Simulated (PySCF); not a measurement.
Heteroatom series: thiophene-heterole dimer. Gas-phase values, no solvent. One relaxed conformer stands for each flexible species; it need not be the lowest. Strings in code marks are SMILES.

These are ωB97X-D3(BJ)/def2-TZVP // PBE0-D3(BJ)/def2-SVP run with PySCF values and carry that method's errors. Excitations are Tamm–Dancoff values on a coarser integration grid. The basis has no diffuse functions, so Rydberg states are missing or too high.

```tsv
species	HOMO (eV)	S1–T1 gap (TDA) (eV)	S1 oscillator strength	S1 excitation (TDA) (eV)	HOMO–LUMO gap (eV)
E = O (`c1coc(-c2cccs2)c1` (O–C–C–S torsion 180°))	-7.92	1.75	…	4.66	…
E = [NH] (`c1c([nH]cc1)-c1sccc1` (N–C–C–S torsion 0°))	-7.59	1.67	…	4.60	8.59
E = C(C)(C) (`CC1(C)C=CC=C1c1cccs1` (C–C–C–S torsion 179°))	-7.65	…	…	4.19	8.19
E = [Si](F)(F) (`F[Si]1(F)C=CC=C1c1cccs1` (Si–C–C–S torsion 180°))	-8.29	1.66	0.396	3.68	7.78
```

**Question.** Fill in the missing entries.

**Answer.** 
- E = O (`c1coc(-c2cccs2)c1` (O–C–C–S torsion 180°)), S1 oscillator strength: 0.611
- E = O (`c1coc(-c2cccs2)c1` (O–C–C–S torsion 180°)), HOMO–LUMO gap (eV): 8.70
- E = [NH] (`c1c([nH]cc1)-c1sccc1` (N–C–C–S torsion 0°)), S1 oscillator strength: 0.613
- E = C(C)(C) (`CC1(C)C=CC=C1c1cccs1` (C–C–C–S torsion 179°)), S1–T1 gap (TDA) (eV): 1.83
- E = C(C)(C) (`CC1(C)C=CC=C1c1cccs1` (C–C–C–S torsion 179°)), S1 oscillator strength: 0.510
